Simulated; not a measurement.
Reactions of `[CH3][GeH]([Cl])[C]#N`.

Computed with an electronic-structure code on PBE0-D4/def2-TZVP structures; ΔE is electronic, products minus reactants. CCSD(T)/CBS adds triple-zeta CCSD(T) − MP2 to the extrapolated MP2 energy (def2 sets, frozen cores). This one scheme is used for every species, atoms too. DFT in def2-TZVPP. Open shells (•) are unrestricted, without spin–orbit coupling. Spin–orbit coupling would lower the free atoms: a little for Cl. For Ge, Se outer-core shells are correlated without core-valence functions, so the limit isn't a true one: a few kJ/mol of doubt a bond, and 10 to 20 or more in all where bonds break to atoms. Scalar relativity is left out up to krypton. Each species was taken in one conformer, which may not be the lowest.

| reaction | ωB97M-V (eV) | r2SCAN-D4 (eV) | PBE0-D4 (eV) |
| --- | --- | --- | --- |
| `[CH3][GeH]([Cl])[C]#N` → Cl• + `[CH3][GeH][C]#N`• | 4.34 | 4.25 | 4.27 |
| `[CH3][GeH]([Cl])[C]#N` → `[CH3]`• + `N#[C][GeH][Cl]`• | 3.74 | 3.45 | 3.65 |
| `[CH3][GeH]([Cl])[C]#N` + CH₃SH → `C[S][GeH]([CH3])[Cl]` + `C#N` | -0.25 | -0.29 | -0.30 |
| `[CH3][GeH]([Cl])[C]#N` → `CC#N` + `[Cl][GeH]` | 1.33 | 1.45 | 1.39 |
| `[CH3][GeH]([Cl])[C]#N` + HCl → `N#[C][GeH]([Cl])[Cl]` + CH₄ | -0.69 | -0.73 | -0.69 |
| `[CH3][GeH]([Cl])[C]#N` + H₂Se → `[CH3][GeH]([Cl])[SeH]` + `C#N` | -0.42 | -0.46 | -0.48 |
| `[CH3][GeH]([Cl])[C]#N` + H₂ → `[CH3][GeH2][Cl]` + `C#N` | 0.03 | 0.05 | 0.02 |
| `[CH3][GeH]([Cl])[C]#N` + SiH₄ → `[CH3][GeH]([SiH3])[Cl]` + `C#N` | 0.10 | 0.04 | 0.00 |
| `[CH3][GeH]([Cl])[C]#N` + `C[SiH](N)N` → `C[SiH](N)NC#N` + `[CH3][GeH2][Cl]` | 0.48 | 0.37 | 0.34 |
| `[CH3][GeH]([Cl])[C]#N` + H₂ → `[CH3][GeH2][C]#N` + HCl | 0.54 | 0.58 | 0.53 |

(1) Give the CCSD(T)/CBS values in the same order. (Estimate.)

Largest T1 diagnostic: 0.017, for `[CH3][GeH][C]#N`•.

## Answers

(1) The calculation gave: 4.39, 3.86, -0.29, 1.46, -0.64, -0.45, 0.04, 0.06, 0.57, 0.52 eV.

Wall times of runs on species here (2 to 13 atoms): PBE0-D4/def2-TZVPP single point (21 runs), 0.05 to 4.9 s each on 2 to 4 threads, plus one NVIDIA H100 GPU for one of the runs; PBE0-D4/def2-TZVP vibrational analysis (20 runs), 0.15 s to 4.5 min each on 2 to 4 threads, plus one NVIDIA H100 GPU for one of the runs. They ran on various AMD EPYC, Arm Neoverse and Intel Xeon processors (where recorded). Some hosts and some GPUs were shared, and the program was a development build.
